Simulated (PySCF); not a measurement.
**Two-dimensional NMR puzzle**

Compound of formula C8H8F2. Correlations simulated from computed shifts and the bond graph:

HSQC (one-bond C–H):
| δH | δC |
| --- | --- |
| 7.69 | 134.5 |
| 7.63 | 133.1 |
| 7.61 | 135.8 |
| 5.94 | 124.6 |
| 3.12 | 47.0 |

COSY cross peaks (H two or three bonds apart, from the bond graph; peaks can be absent where the dihedral angle is near 90°):
| δH | δH |
| --- | --- |
| 7.69 | 7.63 |
| 7.69 | 7.61 |
| 5.94 | 3.12 |

HMBC (two and three bonds, from the bond graph):
| δH | δC |
| --- | --- |
| 7.69 | 139.3, 135.8, 134.5, 133.1 |
| 7.63 | 135.8, 134.5 |
| 7.61 | 139.3, 135.8, 134.5, 133.1, 47.0 |
| 5.94 | 139.3, 47.0 |
| 3.12 | 139.3, 135.8, 124.6 |

Carbons without hydrogens: δ 139.3.

One conformer, equivalent nuclei averaged, no relativistic terms, no solvent. Geometry from GFN2-xTB; NMR shieldings at PBE0/pcSseg-1/GIAO; PySCF.

Shifts are taken against calculated references (same method and geometry level): TMS for ¹H (σ = 31.72 ppm) and ¹³C (σ = 186.93 ppm).

Exchangeable hydrogens are left out of these lists.

Problem. Assemble the structure.

Solution. SMILES C1=CC(CC(F)F)=CC=C1.

Structure with atom numbers: `[F:1][CH:2]([F:3])[CH2:4][c:5]1[cH:6][cH:7][cH:8][cH:9][cH:10]1` (H(Xn): hydrogen on atom n).

1. δC 139.3 is C5, a substituted aromatic carbon.
2. δC 135.8 is C6/C10, an aromatic CH (δH 7.61).
3. δC 134.5 is C7/C9, an aromatic CH (δH 7.69).
4. δC 133.1 is C8, an aromatic CH (δH 7.63).
5. δC 124.6 is C2, an sp3 CH bonded to 2 F (δH 5.94).
6. δC 47.0 is C4, an sp3 CH2 on an aromatic ring (δH 3.12).
7. HMBC from δH 7.69 reaches the proton-free carbon C5.
8. HMBC from δH 7.61 reaches the proton-free carbon C5.
9. HMBC from δH 5.94 reaches the proton-free carbon C5.
10. HMBC from δH 3.12 reaches the proton-free carbon C5.
11. COSY links 7.69–7.63, 7.69–7.61, 5.94–3.12.

This is the structure that produced the data.

Shifts are as computed. Against solution values, carbons near 30 ppm lie about +3 ppm off and those near 130 ppm about +5 ppm. Of 1211 compounds with measured shifts, 218 miss one by over three times the rms of a fit or turn the order of signals round; such compounds aren't used in these exercises.

The PBE0/pcSseg-1 NMR shielding run behind this (18 atoms in its input) needed 62 s of wall time on one thread (processor not recorded).
